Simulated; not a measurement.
Kinetic energies: the exact non-interacting value of the Kohn-Sham orbitals and orbital-free approximations, in hartree. Species: Lu2+ [Xe] 4f14 6s1; F5+ [He] 2s2; Fr [Rn] 7s1; As [Ar] 3d10 4s2 4p3. Calculated with a radial shooting solver on a logarithmic mesh with Libxc functionals: non-relativistic Kohn-Sham, r2SCAN, spin-polarised, spherical densities, point nucleus; meta-GGA in the generalised Kohn-Sham scheme. Every spin shell is full or empty, so the densities are truly spherical. Functionals are evaluated on that one density, not self-consistently.

functional         Lu2+      F5+       Fr       As
exact           13851.6  87.9139  22475.5  2234.47
Thomas-Fermi      13179   78.531    21470   2098.8
von Weizsacker   5114.2   78.270   7736.9   1067.7
TF + vW           18293   156.80    29207   3166.5
TF + vW/5         14202   94.184    23018   2312.4
APBEK             13851   87.276    22491   2236.3
revAPBEK          13871   87.953    22520   2241.4
Perdew 92         13749   87.244    22332   2217.7
Thakkar           13742   87.414    22300   2223.7
Pearson           13724   83.659    22298   2209.0
LKT               16155   132.22    25946   2738.6
DePristo-Kress    13818   86.111    22436   2232.2
Ernzerhof         13779   88.954    22375   2225.6

Cost: 4 timed runs behind this needed 0.07 to 0.29 s of wall time each, on one thread (processor not recorded).
